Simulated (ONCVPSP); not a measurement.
**Hardness and transferability of assorted potentials**

Generated with ld1.x 7.5 (TM, RRKJ, ultrasoft, PAW), atompaw 4.2 or ONCVPSP 4.0.1. The cutoff is in Ry: for ld1.x and atompaw files where the sum of valence levels is converged to 10 mRy in a Bessel basis, for ONCV files where the hardest occupied wave has 1 mHa per electron of residual kinetic energy. The error is the largest all-electron minus pseudo excitation energy over each file’s own test configurations (ionisations up to +4, promotions, holes and added fractions of an electron), all of which were solved. The labels leave out finer settings (local radius, basis sizes, second energies), which also bear on the numbers. Spin-polarised tests are not counted. The rows are a selection from randomly drawn settings: files with unsolved tests, undetermined cutoffs or missed reference levels are left out.

A true bound ghost makes a file unfit for plane-wave use even where its test errors are small: the radial tests pick states by their node count and pass the ghost by.

```csv
element,potential,cutoff (Ry),largest error (meV),bound ghosts
N,"ONCV, PBE, scalar-relativistic, rc 0.85/1.95 (sp), local smoothed, core correction yes, reference 2s1.75 2p3.25, qcut 9/8.5, projectors 2/2",62,+343,none
Sn,"ONCV, revPBE, scalar-relativistic, rc 1.65/2.00/1.65 (spd), local smoothed, core correction yes, reference 4d10 5s1 5p3, qcut 3.6/4.6/8.1, projectors 2/3/2",67,-118,p
Ho,"ONCV, PBE, fully relativistic, rc 2.15/2.90/3.00 (spd), local smoothed, core correction no, reference 5s2 5p6 5d1 6s1 6p1, qcut 7.1/5/5.2, projectors 2/2/2",28,+20,none
Ir,"ONCV, PBEsol, scalar-relativistic, rc 1.70/1.45/1.50 (spd), local smoothed, core correction no, reference 5s2 5p6 5d7 6s1.5, qcut 7/10.8/6.6, projectors 3/2/3",75,-11,none
Tl,"ONCV, PBEsol, scalar-relativistic, rc 2.10/2.35/1.85 (spd), local smoothed, core correction yes, reference 5d10 6s1 6p2, qcut 2.6/3.1/8.6, projectors 2/1/2",48,-20,none
Am,"ONCV, PBEsol, scalar-relativistic, rc 2.45/2.30/2.20 (spd), local d, core correction yes, reference 6s2 6p6 7s2, qcut 4.2/5.3/5.2, projectors 3/2/0",19,-68,none
```

Q: Fill in the row for Au: ONCV, PBE, fully relativistic, rc 1.35/1.80/1.85 (spd), local s, core correction no, reference 5s2 5p6 5d8, qcut 9.3/6.6/9.1, projectors 0/2/2.

A: cutoff 65 Ry, largest error +1554 meV, bound ghosts: none.

Timing: 7 timed runs behind this took 2.1 to 9.4 s of wall time each (median 4.7 s), on one thread (processor not recorded).
